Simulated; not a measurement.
Job for the program: R-HF/def2-TZVPP on BFH2 (SMILES BF), atoms moved off the minimum.

Input:
```yaml
crystal:
  periodic: [false, false, false]
  atoms:
    - {symbol: B, position_ang: [-0.23799065, -0.34589933, -0.63124388]}
    - {symbol: H, position_ang: [-1.17147923, -0.36341473, -1.01557121]}
    - {symbol: H, position_ang: [0.84424954, -0.93953034, -1.12697209]}
    - {symbol: F, position_ang: [0.18130305, 0.37549449, 0.42263649]}
basis:
  gaussian:
    orbitals: def2-TZVPP
hamiltonian:
  xc: {name: HF}
scf: {lower_state_search: off}
output: {forces: true}
```

It printed:

```
WARN dft: RAYON_NUM_THREADS=1 ignored (pool sized by the plan → 1); use --threads N
Functional definition: HF
these checks for a lower state are left out or cut short: stability, starts, cluster_reference, orbital_swaps, neighbouring_geometries, increment
integrals: 0.01 GiB planned
540 factors; their error is unknown
mean field: 0.11 GiB planned
mean field evaluation 1: about -3409.6486 eV, gradient 2.4e1 eV
mean field evaluation 2: about -3410.5082 eV, gradient 1.5e1 eV
mean field evaluation 4: about -3410.8148 eV, gradient 2.5e-1 eV
mean field evaluation 8: about -3410.8715 eV, gradient 3.3e-1 eV
mean field -3410.87157929 eV, -125.3472185670 hartree, gradient 9.9e-7 eV, S^2 0.000000; 0 other end points of the search recorded, 0 dependent functions left out
the calculation of the forces begins
reference -3410.87157929 eV, -125.3472185670 hartree; 8, 8 occupied and 82, 82 virtual orbitals, 540 factors
Total energy: -3410.87157929 eV, -125.3472185670 hartree
Atom 0 at    -0.237991    -0.345899    -0.631244 Å, force    10.457479    -0.105194     2.730046 eV/Å
Atom 1 at    -1.171479    -0.363415    -1.015571 Å, force    -6.640067    -0.007448    -2.260263 eV/Å
Atom 2 at     0.844250    -0.939530    -1.126972 Å, force    -2.385243     0.671120     0.470783 eV/Å
Atom 3 at     0.181303     0.375494     0.422636 Å, force    -1.432169    -0.558478    -0.940565 eV/Å
Dipole moment:    -0.213679    -0.102931    -0.171023 e Å
Checks for a lower state left out: stability, starts, cluster_reference, orbital_swaps, neighbouring_geometries, increment
```

Self-consistency was reached.

Cost: roughly 0.4 core-seconds.
